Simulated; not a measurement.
Kinetic energies: the exact non-interacting value of the Kohn-Sham orbitals and orbital-free approximations, as 100 (|E| - |E exact|)/|E exact|, negative where the magnitude is too small. Species: Tl2+ [Xe] 4f14 5d10 6s1; Cd2+ [Kr] 4d10; Mg+ [Ne] 3s1; Lr+ [Rn] 5f14 7s2. Method: non-relativistic Kohn-Sham, r2SCAN, spin-polarised, spherical densities, point nucleus; meta-GGA in the generalised Kohn-Sham scheme; computed with a radial shooting solver on a logarithmic mesh with Libxc functionals. Every spin shell is full or empty, so the densities are truly spherical. Functionals are evaluated on that one density, not self-consistently.

exact (hartree): Tl2+ 18960.9; Cd2+ 5464.46; Mg+ 199.440; Lr+ 33557.3
Thomas-Fermi: Tl2+ -4.59; Cd2+ -5.34; Mg+ -7.88; Lr+ -4.24
TF + vW/5: Tl2+ +2.46; Cd2+ +3.09; Mg+ +5.41; Lr+ +2.26
APBEK: Tl2+ +0.05; Cd2+ +0.14; Mg+ +0.26; Lr+ +0.06
revAPBEK: Tl2+ +0.19; Cd2+ +0.33; Mg+ +0.68; Lr+ +0.18
Perdew 92: Tl2+ -0.66; Cd2+ -0.65; Mg+ -0.48; Lr+ -0.62
Thakkar: Tl2+ -0.77; Cd2+ -0.54; Mg+ +0.01; Lr+ -0.83
Pearson: Tl2+ -0.83; Cd2+ -0.91; Mg+ -1.96; Lr+ -0.75
LKT: Tl2+ +15.86; Cd2+ +19.53; Mg+ +34.33; Lr+ +14.49
PG1: Tl2+ +12.36; Cd2+ +15.36; Mg+ +28.10; Lr+ +11.27
Ernzerhof: Tl2+ -0.46; Cd2+ -0.37; Mg+ +0.31; Lr+ -0.44

Time and hardware: 4 timed runs behind this took 0.14 to 0.36 s of wall time each, on one thread (processor not recorded).
